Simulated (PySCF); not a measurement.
# TDDFT excited states: C4H11Cl3InN

Compound: In(NMe2Et)Cl3, C4H11Cl3InN.
SMILES: `CC[N](C)(C)->[In]([Cl])([Cl])[Cl]`

Method: TDDFT wB97X-D/def2-SVPD, vertical, gas phase, core orbitals frozen in the response, def2 core potentials past Kr (PySCF). One conformer (not necessarily the lowest) at the PBE0-D3(BJ)/def2-SVP geometry, without solvent, vibrations or thermal averaging. Spin–orbit coupling is left out.

```
state  E (eV)  E (kJ/mol)  λ (nm)       f  main configurations (H = HOMO, L = LUMO)
   S1    5.84         564   212.2  0.0025                    H-1→L (49%), H→L (45%)
   S2    5.97         576   207.7   0.015       H-1→L (27%), H→L (22%), H-4→L (20%)
   S3    6.00         579   206.6  0.0038     H-3→L (47%), H-4→L (22%), H-5→L (22%)
   S4    6.08         586   204.0   0.073                  H-2→L (66%), H-4→L (21%)
   S5    6.09         587   203.6   0.072       H-5→L (53%), H-3→L (18%), H→L (10%)
   S6    6.17         596   200.8   0.098       H-4→L (29%), H-3→L (20%), H→L (12%)
   S7    7.06         681   175.6   0.037                               H-6→L (80%)
   S8    7.56         730   163.9   0.204                               H-7→L (83%)
   S9    7.63         736   162.5   0.232                               H-8→L (83%)
  S10    8.39         810   147.7  0.0029   H→L+2 (32%), H→L+5 (19%), H-1→L+2 (12%)
```

Triplets, Tamm–Dancoff:

```csv
state,E (eV),λ (nm),"main configurations (H = HOMO, L = LUMO)"
T1,5.51,225.0,"H→L (70%), H-1→L (15%)"
T2,5.57,222.6,"H-1→L (53%), H-2→L (28%), H-3→L (9%)"
T3,5.60,221.5,"H-3→L (46%), H-2→L (41%)"
T4,5.68,218.5,"H-3→L (27%), H-1→L (20%), H→L (16%)"
```

The lowest singlet lies at 5.84 eV (212 nm, ultraviolet) and is very weak; its leading configuration is HOMO-1→LUMO (49%). The strongest level in the table is S9 at 7.63 eV (162 nm, f = 0.232). Löwdin shares by element: HOMO chlorine 67% or more, nitrogen 12% (atoms not listed hold the other 21%); LUMO chlorine 54%, indium 35%. Orbital energies (eV): HOMO-3 -10.67, HOMO-2 -10.66, HOMO-1 -10.59, HOMO -10.48, LUMO -0.16, LUMO+1 1.64, LUMO+2 2.14. Of the 10 states listed, 7 reach f = 0.01 and none stays under 0.0005. The window holds the lowest 10 singlets.

Time and hardware: the TDDFT wB97X-D/def2-SVPD run behind this (20 atoms in its input) took 6.4 min on one thread of Intel Xeon at 2.5 GHz, with a peak memory of 1.7 GiB. The host was shared with other jobs.
